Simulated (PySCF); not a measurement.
CH₇AlAs₂, singlet, at a GFN2-xTB geometry (such geometries of metal compounds can be far from the true shape).

Input for PySCF:
```python
from pyscf import gto, scf, mcscf
import numpy

mol = gto.Mole()
mol.atom = '''
    Al   -0.45770980    0.36159882   -0.28136115
    As    1.43187300   -0.30452726   -1.65628760
    H     2.13594127   -0.40669459   -0.30730505
    H     1.68111341    1.19383116   -1.61887616
    As   -0.75750880   -0.22137374    2.05796621
    H    -0.23289363   -1.57305496    1.58656056
    H    -2.12628863   -0.62311827    1.54144271
    C    -1.87232640    1.48370485   -1.14074202
    H    -2.75266279    0.89960600   -1.44185356
    H    -1.52311837    1.99672275   -2.04688179
    H    -2.25192404    2.26442760   -0.46633341
'''
mol.basis = 'sto-3g'
mol.verbose = 3
mol.build()

mf = scf.RHF(mol)
mf.kernel()
mc = mcscf.CASCI(mf, 4, 2)
mc.fix_spin_(ss=0.0)
mc.kernel()
occ = numpy.linalg.eigvalsh(mc.fcisolver.make_rdm1(mc.ci, mc.ncas, mc.nelecas))[::-1]
ss = mc.fcisolver.spin_square(mc.ci, mc.ncas, mc.nelecas)[0]
print('natural occupations', occ.round(4), ' <S^2>', round(ss, 4))
```

### Question
What does this run give for the SCF-reference dipole moment, SCF-reference Mulliken (on the basis functions themselves) charges in atom order, number of basis functions, total energy, SCF-reference HOMO-LUMO gap?

### Answer

The SCF-reference dipole moment is 0.52 D and the SCF-reference Mulliken (on the basis functions themselves) charges in atom order is Al1 0.77, As2 0.02, H3 -0.12, H4 -0.12, As5 0.02, H6 -0.12, H7 -0.12, C8 -0.40, H9 0.03, H10 0.03, H11 0.03. The number of basis functions is 57, the total energy is -4699.1191 Eh and the SCF-reference HOMO-LUMO gap is 13.99 eV.
